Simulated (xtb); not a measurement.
HIn (SMILES [InH]), singlet, from a rough starting geometry (GFN-xTB shapes and energies of metal compounds can be far from the true ones).

xtb was given this input:
```
$ xtb mol.xyz --gfn 2 --opt vtight --json

# file mol.xyz
2

In     0.57383577     0.17061738    -0.87803811
H     -0.55661967    -0.15644193     0.77169237
```

Task: What dipole moment does GFN2-xTB (xtb) give?

Result: 4.41 D

Task: Give the total energy at the end of the optimisation at the level GFN2-xTB.

Result: -1.7238 Eh

Task: What HOMO-LUMO gap does GFN2-xTB give?

Result: 3.87 eV
